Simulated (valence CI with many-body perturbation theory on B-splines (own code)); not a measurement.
Results of a calculation; reference values are marked as such.
## Bk³⁴⁺ in three bases

Method: relativistic CI+MBPT: three valence electrons over a frozen Dirac-Fock core [Kr] 4d10 4f14, a basis of 9 s, 9 p, 8 d, 6 f, 3 g, 1 h functions for each j, with the one-electron correlation potential Σ1 (screened to all orders), the two-electron term Σ2, the three-electron term Σ3, Breit, model QED; selected single and double excitations, second order for the rest, scaled by the run's own slope (own B-spline code, finite nucleus).

The last digits are not significant, and no measured levels were compared; by estimate large intervals hold to a few tenths of a per cent, small ones and those within an open d or f shell to about a per cent. The list stops below the first excitations out of the core.

The reference run has the lowest level (5s^2 5p1/2) J=1/2 and an ionisation energy of 1240.98 eV. Its largest variational space holds 4591 state functions.

Levels are named by their leading jj configuration (3d3/2^4 stands for four electrons in 3d with j = 3/2), which in mixed levels can hold well under half, so a name can repeat and another be missing. Letters in brackets count levels of one name in rising energy.

Changed runs:
A. basis 6 s, 6 p, 5 d, 3 f, 1 g
B. basis 5 s, 5 p, 4 d, 2 f

Excitation energies of the reference run in cm⁻¹, and shifts in cm⁻¹:

| Level | Reference | A | B |
| --- | --- | --- | --- |
| (5s 5p1/2^2) J=1/2 | 628331 | -16 | +4.0 |
| (5s^2 5p3/2) J=3/2 | 826745 | -56 | -104 |
| (5s 5p1/2 5p3/2) J=3/2 [a] | 1380630 | -212 | -545 |
| (5s 5p1/2 5p3/2) J=5/2 | 1427980 | -97 | -158 |
| (5s 5p1/2 5p3/2) J=3/2 [b] | 1488600 | +0.3 | +143 |
| (5s 5p1/2 5p3/2) J=1/2 | 1494980 | -1.5 | +101 |
| Ionisation energy (eV) | 1240.98 | -0.03 | -0.07 |

Cost: 3 timed runs behind this took 93 s to 2.1 min of wall time each, on one thread of Arm Neoverse N1. The hosts were shared, so the times are rough.
